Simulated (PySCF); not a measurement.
The complex [Ru(NCS)6]3- (charge -3) contains Ru(III), shell d5. The structure is a PBE0-D3(BJ)/def2-SVP, IEF-PCM water geometry optimised for multiplicity 2; coordination octahedral, point group C1, metal–donor distances 1.99–2.02 Å.

The d shell alone is too small an active space for [Ru(NCS)6]3- (an active orbital has only 0.62 squared overlap with the free ion's shell): its levels, fitted parameters, g values and moments show what this model gives and aren't sound predictions.

Method (PySCF 2.14, density fitting): CASSCF(5,5) with orbitals averaged over all microstates of the shell, strongly contracted NEVPT2 on the averaged canonical orbitals; basis x2c-TZVPall on the metal, x2c-SVPall elsewhere; spin-free X2C; IEF-PCM water; spin-orbit coupling by state interaction with the mean-field operator over all roots.

CASSCF energies above the lowest CASSCF root:

```
    state  CASSCF / cm⁻¹
2T2g-like              0
2T2g-like            293
4T1g-like          18850
4T1g-like          20140
4T2g-like          24913
4T2g-like          26639
2T1g-like          28560
2A2g-like          29311
2T1g-like          29628
6A1g-like          29808
2T2g-like          30917
2T2g-like          32097
2T2g-like          32099
 2Eg-like          33121
 2Eg-like          33423
2T1g-like          37902
2T2g-like          39691
2T2g-like          39694
2T1g-like          39809
2T2g-like          41156
2A1g-like          42879
 2Eg-like          48187
```

Question: How does dynamic correlation (SC-NEVPT2) move these states?

Answer: 
```
    state  NEVPT2 / cm⁻¹  shift / cm⁻¹
2T2g-like              0             0
2T2g-like            326           +33
4T1g-like          23586         +4736
4T1g-like          24758         +4618
4T2g-like          27992         +3079
4T2g-like          29681         +3042
2T1g-like          32214         +3654
2A2g-like          33273         +3962
2T1g-like          33215         +3587
6A1g-like          41226        +11418
2T2g-like          34278         +3361
2T2g-like          35378         +3282
2T2g-like          35383         +3284
 2Eg-like          36209         +3088
 2Eg-like          36505         +3082
2T1g-like          39301         +1398
2T2g-like          40245          +554
2T2g-like          40252          +558
2T1g-like          41317         +1508
2T2g-like          41608          +452
2A1g-like          42918           +39
 2Eg-like          48940          +753
```

These are spin-free levels; spin-orbit coupling mixes and splits them, by more than some of the gaps here.

NEVPT2 lifts 2T1g-like from 28560 to 32214 cm⁻¹; on the d shell alone it tends to overshoot states that fill the eg-type orbitals. NEVPT2 on the d shell alone tends to put d–d bands too high for such charged or covalently bound ions. Gaps between spin states lean to high spin in this active space.

The PySCF run behind this (19 atoms in its input) took 3.6 min of wall time on one thread of Arm Neoverse V2, with a peak memory of 1.2 GiB. The host was shared, so the time is rough.
